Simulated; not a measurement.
Consider the ligand exchange at a B–C bond: `BCSBO` + `FC1N[SiH2]1` → `BN1[SiH2]C1F` + `CSBO`.

Gas-phase electronic energies from the program, PBE0-D4/def2-TZVP geometries. CCSD(T)/CBS adds triple-zeta CCSD(T) − MP2 to the extrapolated MP2 energy (def2 sets, frozen cores). Functionals use def2-TZVPP. B3LYP here is the variant with VWN-RPA as its local correlation; programs differ in this. One conformer a species, not always the lowest. Close contacts that the SMILES don't draw, and that count in the energies: S···B 2.14 Å in `BCSBO`.

Problem. Is it downhill or uphill in electronic energy at CCSD(T)/CBS, and by how much? (An estimate is asked.)

Solution. Computed: Downhill: ΔE = -101.1 kJ/mol.

Problem. What do these levels give: B3LYP-D4, ωB97M-V, B2PLYP, B3LYP, MP2/CBS(def2), CCSD/CBS(def2)? (Best estimate.)

Solution. The program gave: B3LYP-D4 -111.4, ωB97M-V -100.8, B2PLYP -111.1, B3LYP -115.9, MP2/CBS(def2) -96.3, CCSD/CBS(def2) -107.6 kJ/mol.

Largest T1 diagnostic among the species: 0.014.

From PBE to PBE0 (25 % exact exchange), in def2-TZVPP and without D4, ΔE moves by −4.4 kJ/mol. In def2-TZVPP, CCSD(T) changes the Hartree–Fock value by +39.0 kJ/mol (the triples alone add +6.5 kJ/mol) and MP2 changes it by +43.8 kJ/mol.

Wall times of runs on species here (8 to 11 atoms): PBE0-D4/def2-TZVPP single point (4 runs), 2.1 to 3.7 s each on 2 to 4 threads; PBE0-D4/def2-TZVP vibrational analysis (2 runs), 98 s to 1.7 min each on 2 threads. They ran on Arm Neoverse V1 or Arm Neoverse V2. The hosts were shared, so the times are rough. The program was a development build.
